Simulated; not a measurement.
**One step, several reactants**

Ligand exchange through a proton shuttle: in every member these bonds form or tighten: F–Si, H–H, H–N; these break or loosen: F–H, H–N, H–Si. Only the spectator groups change.

Gas-phase electronic energies, without zero-point energy, by CCSD(T) at an estimated basis limit (MP2 extrapolated from triple and quadruple zeta, plus CCSD(T) − MP2 in triple zeta); the program, def2-TZVPP and QZVPP, frozen cores, on PBE0-D4/def2-TZVP structures. Extrapolation: Hartree–Fock as exp(−7.88 √X), correlation as X^−2.97. All energies, in kJ/mol, count from the separated reactants, without counterpoise correction; the start and end structures are the complexes reached by relaxing down from the saddle, and deeper ones may exist. Brackets give SMILES, or, where every atom is bracketed, only which atoms are joined. Steps whose reference was doubtful or whose search ended elsewhere are left out.

| reactants | products | start structure | saddle | end structure | saddle by PBE-D4/TZ |
| --- | --- | --- | --- | --- | --- |
| SiH₃Cl ([SiH3][Cl]) + NH₃ + HF | SiH₂ClF ([F][SiH2][Cl]) + NH₃ + H₂ | -68.7 | 24.4 | -135.9 | -21.5 |
| SiH₄ + NH₃ + HF | SiH₃F ([F][SiH3]) + NH₃ + H₂ | -59.8 | ? | -122.0 | 14.3 |
| SiH₄O ([OH][SiH3]) + NH₃ + HF | SiH₃OF ([OH][SiH2][F]) + NH₃ + H₂ | -82.9 | 28.3 | -154.6 | -17.8 |
| CH₆Si ([CH3][SiH3]) + NH₃ + HF | CH₅FSi ([CH3][SiH2][F]) + NH₃ + H₂ | -63.8 | 62.9 | -133.9 | 16.0 |
| Si₂H₆ ([SiH3][SiH3]) + NH₃ + HF | Si₂H₅F ([F][SiH2][SiH3]) + NH₃ + H₂ | -63.8 | 53.3 | -119.3 | 10.4 |

Question: Fit a straight line of the saddle against the PBE-D4 saddle to the 4 complete rows, and use it to predict the missing value.

Answer: Means: x̄ = -3.2, ȳ = 42.2. Σ(x − x̄)(y − ȳ) = 1077 and Σ(x − x̄)² = 1102, so the slope is 0.978 (correlation 1.00). For x = 14.3: y = 42.2 + 0.978 × (14.3 − (-3.2)) = 59.3 kJ/mol. The calculation gives 61.2 kJ/mol, so the line misses by 1.9 kJ/mol.

Above its own start structure that saddle lies 121.0 kJ/mol.

Question: How do the PBE-D4 saddles lie against the coupled-cluster estimate?

Answer: All lower, by 43.0 to 46.9 kJ/mol.

No T1 diagnostic of these runs exceeds 0.013.

For scale, one of the runs: CCSD(T)/def2-TZVPP, 286 basis functions, launched by `dft run in.yaml --threads 8 --pin off --events-out ev --progress --plain --max-ram 19148MiB`. The run took 99 s on 8 CPU threads of an Arm Neoverse V2 (shared host), with 8.4 GiB of host memory at its peak.
